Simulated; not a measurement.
Basis-set extrapolation for C2H9BFN, SMILES `C[B-](C)([NH3+])F` (PBE0-D4/def2-TZVP geometry, frozen core). Multiplicity 1, RHF reference.

```json
{"": "HF", "def2-TZVPP": "-259.747336", "def2-QZVPP": "-259.759130"}
{"": "MP2 correlation", "def2-TZVPP": "-0.955460", "def2-QZVPP": "-1.024892"}
{"": "CCSD(T) correlation", "def2-TZVPP": "-1.034427", "def2-QZVPP": "not run"}
```

Energies in hartree. Use E(X) = E(∞) + A·exp(−7.88·√X) for Hartree–Fock and E(X) = E(∞) + B·X^(−2.97) for correlation, with X = 3 and 4, and add CCSD(T) minus MP2 of the smaller set to the MP2 limit.

Task: What is the CCSD(T) energy at the basis-set limit?

Result: HF limit: -259.759130 + (-0.011794) × 0.13774 = -259.76075. MP2 limit: -1.024892 + (-0.069432) × 0.74074 = -1.07632. Higher-order term: -1.034427 − (-0.955460) = -0.07897. Total: -260.91604 hartree, 84.3 kcal/mol below CCSD(T)/def2-TZVPP.

Wall times of runs on this molecule (14 atoms): PBE0-D4/def2-TZVPP single point, 3.1 s; CCSD(T)/def2-TZVPP single point, 4.8 min. They ran on 4 threads of Arm Neoverse V1. The hosts were shared with other jobs. The program was a development build.
